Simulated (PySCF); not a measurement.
# What settings do to a single point of [OsO2(CN)2]2+

The sound run of [OsO2(CN)2]2+ (singlet; a saddle point, relaxed within its symmetry) uses PySCF 2.14.0, RKS B3LYP, Os def2-SVP with ECP60, O def2-SVP, C def2-SVP, N def2-SVP; non-relativistic Hamiltonian with scalar-relativistic core potentials where named; density fitting; no spin-orbit coupling, grid (50, 194), threshold 1e-8 Eh and 55 cycles, at the relaxed geometry:

```xyz
7

Os    0.3849    1.1946    0.0000
O     2.0173    1.4691    0.0000
O    -0.4466    2.6260    0.0000
C    -0.9713   -1.6862    0.0000
N    -0.4671   -0.6223    0.0000
C    -1.5558   -2.9141    0.0000
N    -2.0621   -3.9743    0.0000
```

There Os1 has a Mulliken charge of 1.43 e and the dipole about the centre of mass is 9.20 D. Each run below changes one thing and starts from free metal ions and neutral atoms unless it says otherwise; with 55 cycles, smearing, a level shift and second-order steps follow where DIIS fails, and their cycles count. Energy shifts count from the sound run.

| change | outcome | cycles | energy shift (eV) | largest force component (eV/Å) | charge on Os1 (e) | dipole about the centre of mass (D) |
| --- | --- | --- | --- | --- | --- | --- |
| grid (99, 590) | converged | 21 | -0.0007 | 0.02 | 1.43 | 9.20 |

One further run converged with energy shift (eV) 4.56, largest force component (eV/Å) 9.04, charge on Os1 (e) 1.39, dipole about the centre of mass (D) 10.68. Which change was it?
A. charge changed by +4, spin kept, limit 84 cycles
B. start from the bare core Hamiltonian, limit 73 cycles
C. all coordinates × 1.12

C.

And the other changes listed?


```tsv
change	outcome	cycles	energy shift (eV)	largest force component (eV/Å)	charge on Os1 (e)	dipole about the centre of mass (D)
charge changed by +4, spin kept, limit 84 cycles	converged	30	–	15.02	2.31	32.98
start from the bare core Hamiltonian, limit 73 cycles	converged	28	0.0000	0.02	1.43	9.20
```

Unsound on purpose, so not properties of the compound: charge changed by +4, spin kept, limit 84 cycles.

Forces carry noise of the integration grid, about 0.01 to 0.03 eV/Å.

On relaxing from the template, bonds within or between ligands changed, so the formula names the start rather than the bonding at the end.

Time and hardware: 6 timed runs behind this (inputs of 7 atoms) took 5.3 s to 2.5 min of wall time each (median 9.2 s), on 2 threads of Arm Neoverse V2. The hosts were shared with other jobs, which can slow a run.
